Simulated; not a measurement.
Results of a calculation; reference values are marked as such.
Question: Species: Es+. Configuration: [Rn] 5f10 6d1 7s1 (not the ground configuration). Level of theory: Dirac Kohn-Sham, PBEsol, spin-unpolarised, spherical densities, point nucleus; open shells fill j = l - 1/2 first (a radial shooting solver on a logarithmic mesh with Libxc functionals). Some entries of the table are withheld. Estimate them.

orbital  occ.  eigenvalue (eV)  r(max) (bohr)
1s1/2       2        -138939.8       0.007035
2s1/2       2        -26706.40        0.04316
2p1/2       2              (1)        0.03012
2p3/2       4              (2)        0.04003
3s1/2       2        -6902.298         0.1225
3p1/2       2        -6492.085         0.1129
3p3/2       4        -5187.490         0.1324
3d3/2       4        -4562.523         0.1011
3d5/2       6        -4310.331         0.1062
4s1/2       2        -1838.507         0.2716
4p1/2       2              (3)         0.2670
4p3/2       4              (4)         0.3040
4d3/2       4        -1006.187            (5)
4d5/2       6        -943.3503            (6)
4f5/2       6        -559.1027         0.2515
4f7/2       8        -541.7610         0.2559
5s1/2       2        -429.0839            (7)
5p1/2       2        -352.2039            (8)
5p3/2       4        -261.4473            (9)
5d3/2       4        -150.3066         0.6782
5d5/2       6        -136.8464         0.7014
6s1/2       2         -68.1668          1.159
6p1/2       2         -45.2137          1.256
6p3/2       4         -30.7899          1.468
5f5/2       6         -16.1082         0.8355
5f7/2       4         -14.2308         0.8528
7s1/2       1             (10)          2.969
6d3/2       1          -8.0387          2.046
6d5/2       0          -7.2842          2.180

Answer: 
(1) 2p1/2 eigenvalue (eV): -25798.09
(2) 2p3/2 eigenvalue (eV): -20243.28
(3) 4p1/2 eigenvalue (eV): -1650.364
(4) 4p3/2 eigenvalue (eV): -1297.718
(5) 4d3/2 r(max) (bohr): 0.2907
(6) 4d5/2 r(max) (bohr): 0.3009
(7) 5s1/2 r(max) (bohr): 0.5536
(8) 5p1/2 r(max) (bohr): 0.5657
(9) 5p3/2 r(max) (bohr): 0.6396
(10) 7s1/2 eigenvalue (eV): -10.2645

The calculation behind this took 0.36 s of wall time on one thread (processor not recorded).
